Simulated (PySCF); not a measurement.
All values below come from PBE0-D3(BJ)/def2-TZVP (PySCF 2.14.0). Isolated molecules, 0 K electronic values unless said otherwise. One relaxed conformer stands for a flexible species; it need not be the lowest. 

Reference species (SMILES): `C=CCN` (neutral, multiplicity 1).

```json
{
  "HOMO": "-7.05 eV",
  "HOMO–LUMO gap": "7.44 eV"
}
```

Changed species: `C=C(C)N`.

Problem. Predict the effect on the HOMO and HOMO–LUMO gap.

Solution. the HOMO increases by 1.15 eV, to -5.90 eV; the HOMO–LUMO gap drops by 0.63 eV, to 6.81 eV.
